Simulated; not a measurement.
All-electron atom: Pr4+ in [Xe] 4f0.5 6p0.5 (fractional occupations, a model configuration). Method: scalar-relativistic Kohn-Sham, PW91, spin-polarised, spherical densities, finite nucleus; open shells are filled with parallel spins first (spin-orbit coupling, left out, can overturn this in heavy ions); Fermi nuclear charge, rms radius 4.8919 fm; computed with a radial shooting solver on a logarithmic mesh with Libxc functionals.

Radial electron density D(r) = 4 pi r^2 rho(r):

r (bohr)  D(r) (e/bohr)    spin D(r)
0.001806          7.839  -0.00000335
0.002086          9.835  -0.00000398
0.002428          12.42  -0.00000461
0.002827          15.59  -0.00000507
0.003265          19.20  -0.00000512
0.0038            23.70  -0.00000430
0.004424          28.96  -0.00000179
0.005151          34.97   0.00000373
0.005948          41.27    0.0000137
0.006925          48.40    0.0000326
0.008062          55.72    0.0000654
0.00931           62.45     0.000117
0.01084           68.82     0.000203
0.01262           73.85     0.000340
0.01469           76.98     0.000549
0.01696           77.86     0.000839
0.01975           76.64      0.00127
0.02299           73.77      0.00186
0.02655           70.66      0.00257
0.03091           68.56      0.00346
0.03599           69.41      0.00440
0.04189           74.27      0.00520
0.04838           82.27      0.00560
0.05632           92.21      0.00533
0.06557           100.1      0.00416
0.07573           102.5      0.00230
0.08816           98.03     0.000232
0.1026            88.39    -0.000586
0.1195            78.95      0.00172
0.138             75.44      0.00837
0.1606            79.31       0.0211
0.187             86.54       0.0400
0.216             88.68       0.0650
0.2514            79.91        0.103
0.2927            61.55        0.162
0.3407            42.83        0.248
0.3935            33.26        0.351
0.4581            33.37        0.464
0.5333            37.35        0.547
0.6159            37.29        0.576
0.717             30.84        0.555
0.8347            21.60        0.506
0.9718            14.40        0.445
1.122             10.96        0.375
1.307             9.350        0.273
1.521             7.740        0.152
1.757             5.570       0.0618
2.045             3.197       0.0410
2.381             1.503       0.0985
2.771            0.6580        0.179
3.201            0.3510        0.217
3.726            0.2148        0.190
4.338            0.1206        0.118
5.01            0.05521       0.0549
5.832           0.01774       0.0177
6.789          0.003605      0.00360
7.904         0.0004329     0.000433

D(r) has 4 maxima, at r = 0.0168, 0.0745, 0.209, 0.573 bohr, and minima at 0.0322, 0.138, 0.423 bohr, inside which lie 1.95, 11.19, 29.02 electrons.

The run behind this took 0.27 s on one thread (processor not recorded).
